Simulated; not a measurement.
`C[Si](C)(N)Cl` + CH₄ → `C[Si](C)(C)N` + HCl  (formal exchange of groups at the Si–Cl bond)

Program: an electronic-structure code. Geometries: PBE0-D4/def2-TZVP. ΔE: electronic, gas phase. CCSD(T)/CBS adds triple-zeta CCSD(T) − MP2 to the extrapolated MP2 energy (def2 sets, frozen cores). This one scheme is used for every species. DFT in def2-TZVPP. B3LYP here is the variant with VWN-RPA as its local correlation; programs differ in this. HSE06 is defined as in plane-wave codes. Each species was taken in one conformer, which may not be the lowest.

```
         level  ΔE (kJ/mol)
      B3LYP-D4        131.7
      PBE-QIDH        131.2
          PBE0        130.0
         B3LYP        132.2
         HSE06        130.1
         BHLYP        134.6
 HF/def2-QZVPP        138.6
MP2/def2-QZVPP        132.2
```

(1) What does CCSD(T)/CBS give? (Best estimate.)

(2) What do rigid-rotor, harmonic-oscillator terms from PBE0-D4/def2-TZVP frequencies (298.15 K, 1 bar) make of the CCSD(T)/CBS value? (An estimate is asked.)

Largest T1 diagnostic among the species: 0.009.

## Answers

(1) The program gave: +128.0 kJ/mol. The listed levels differ from it by 3.7, 3.2, 2.0, 4.2, 2.1, 6.6, 10.6, 4.2 kJ/mol.

(2) Computed: ΔZPE = -9.5 kJ/mol, ΔH = +119.4 kJ/mol, ΔS = 10 J/(mol·K), ΔG = +116.6 kJ/mol.

In def2-TZVPP, CCSD(T) changes the Hartree–Fock value by −14.4 kJ/mol (the triples alone add −0.3 kJ/mol) and MP2 changes it by −8.6 kJ/mol. From BLYP to BHLYP (50 % exact exchange), in def2-TZVPP and without D4, ΔE moves by +3.5 kJ/mol. Leaving LDA and LC-ωPBE aside and taking each functional with its dispersion term where it has one, the values, not all of them listed here, spread over 8.7 kJ/mol, from revPBE-D4 to B97M-V. LDA lies −4.1 kJ/mol from PBE without D4.

CCSD(T)/CBS has its own doubt, a few kJ/mol and more with outer-core shells, so smaller differences from it don't rank the levels.

Wall-clock times of runs on species here (2 to 16 atoms): revPBE-D4/def2-TZVPP single point (4 runs), 0.2 to 2.9 s each; B3LYP-D4/def2-TZVPP single point (4 runs), 0.25 to 7.5 s each; PBE0-D4/def2-TZVP relaxation (4 runs), 0.65 to 30 s each; CCSD(T)/def2-TZVPP single point (4 runs), 0.25 s to 5.5 min each. They ran on 2 to 8 threads of Arm Neoverse V1 or Arm Neoverse V2 (where recorded). Some hosts were shared, and the program was a development build.
